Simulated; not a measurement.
The gradient vanishes at this geometry of GeCH6 (point group C3v).

```xyz
8

Ge    -0.0001     0.0001    -0.9234
C      0.0000     0.0000     1.0449
H      1.3644    -0.4953    -1.4644
H     -0.2532     1.4295    -1.4643
H     -1.1112    -0.9343    -1.4643
H      0.7884     0.6628     1.4238
H     -0.9681     0.3514     1.4239
H      0.1798    -1.0141     1.4238
```
Charge 0, spin multiplicity 1.

### Question
Minimum or saddle, according to PBE/def2-TZVP, restricted?

### Answer
Minimum. Vibrational wavenumbers (cm⁻¹): 158, 472, 473, 584, 808, 819, 819, 869, 869, 1222, 1416, 1416 (the lowest ones).
